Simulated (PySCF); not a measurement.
# Calculated NMR data

No solvent model, single conformer, rapidly exchanging positions averaged, relativity neglected. Shielding tensors at PBE0/pcSseg-1 (GIAO); GFN2-xTB structure; PySCF.

Scale: TMS for 1H (σref 31.72) and 13C (σref 186.93) (reference shieldings calculated alike). Splittings of carbon signals by F and P are missing where no couplings were computed. Where no couplings were computed, multiplicities follow the n + 1 count of equivalent neighbours, and m marks all less simple cases (inequivalent or close neighbours, rings, F or P nearby). Shifts are as computed. Against solution values, carbons near 30 ppm lie about +3 ppm off and those near 130 ppm about +5 ppm. Of 1211 compounds with measured shifts, 218 miss one by over three times the rms of a fit or turn the order of signals round; such compounds aren't used in these exercises. OH and NH positions are gas-phase values without hydrogen bonding to other molecules.

**1.** SMILES CC(C)/C(F)=P\CO, C$_{5}$H$_{10}$FOP. 1H NMR (600 MHz, computed): δ 4.58 (m, 2H), 3.88 (m, 1H), 1.26 (d, 6H), 0.38 (br s, 1H). 13C{1H} NMR (computed): δ 255.4 (C), 63.6 (CH2), 40.9 (CH), 22.7 (CH3).

**2.** `N1(C=C)C=CC(C#N)=N1`, C$_{6}$H$_{5}$N$_{3}$. 1H NMR (600 MHz, computed): δ 7.32 (m, 1H), 6.99 (m, 1H), 6.87 (m, 1H), 6.73 (m, 1H), 5.40 (m, 1H). 13C{1H} NMR (computed): δ 136.4, 134.4, 132.0, 121.6, 119.2, 112.7.

Cost: of two timed runs behind this (PBE0/pcSseg-1 NMR shielding; inputs of 14 to 18 atoms), the shorter needed 29 s of wall time and the longer 1.8 min, on one thread of Arm Neoverse V1 (where recorded). Some hosts were shared, so the times are rough.
